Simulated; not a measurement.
Calculated with an electronic-structure code (gas phase, PBE0-D4/def2-TZVP geometries, no zero-point term in ΔE). CBS: MP2 limit from def2 TZ/QZ plus the TZ coupled-cluster correction, frozen cores. This one scheme is used for every species. DFT in def2-TZVPP. HSE06 is defined as in plane-wave codes. def2 core potentials past Kr. For Te outer-core shells are correlated without core-valence functions, which leaves a few kJ/mol of doubt a bond. Each species was taken in one conformer, which may not be the lowest.

`C=NC(=N)[TeH]` + H₂ → `C=NC=N` + H₂Te  (hydrogenolysis of a C–Te bond)

```tsv
level	ΔE (kcal/mol)	difference from CCSD(T)/CBS
LDA (SPW92)	-9.9	1.3
PBE-D4	-8.6	2.6
r2SCAN0-D4	-12.5	-1.3
BHLYP-D4	-14.0	-2.8
CAM-B3LYP-D4	-13.5	-2.3
ωB97M-V	-12.9	-1.7
PBE	-10.9	0.3
revPBE	-11.5	-0.3
PBE0	-13.7	-2.5
HSE06	-13.6	-2.4
CAM-B3LYP	-15.6	-4.4
RPA@PBE/def2-TZVPP	-13.0	-1.8
HF/def2-SVP	-25.1	-13.9
CCSD/def2-SVP	-18.9	-7.7
SCS-MP2/def2-TZVPP	-11.2	0.0
HF/def2-QZVPP	-21.7	-10.5
CCSD(T)/CBS	-11.2	0
```

Largest T1 diagnostic among the species: 0.014.

From r2SCAN to r2SCAN0 (25 % exact exchange), in def2-TZVPP and without D4, ΔE moves by −2.6 kcal/mol. The D4 term adds +3.8 kcal/mol with B3LYP and +2.0 kcal/mol with PBE0; it sums over pairs of atoms, weighted by their polarisabilities, and B3LYP, whose exchange is more repulsive, gets the larger term. At CCSD(T), def2-SVP lies −6.0 kcal/mol from the extrapolated value and def2-TZVPP −1.6 kcal/mol.

CCSD(T)/CBS has its own doubt, a few kJ/mol and more with outer-core shells, so smaller differences from it don't rank the levels.

B3LYP here is the variant with VWN-RPA as its local correlation; programs differ in this.

Wall-clock times of runs on species here (2 to 9 atoms): PBE-D4/def2-TZVPP single point (4 runs), 0.1 to 2.6 s each; CCSD(T)/def2-SVP single point (4 runs), 0.1 to 6 s each; wB97M-V/def2-TZVPP single point (4 runs), 0.15 to 8.5 s each; PBE0-D4/def2-TZVP vibrational analysis (4 runs), 0.15 s to 1.8 min each. They ran on 2 to 4 threads of Arm Neoverse V2 (where recorded). Some hosts were shared, so the times are rough. The program was a development build.
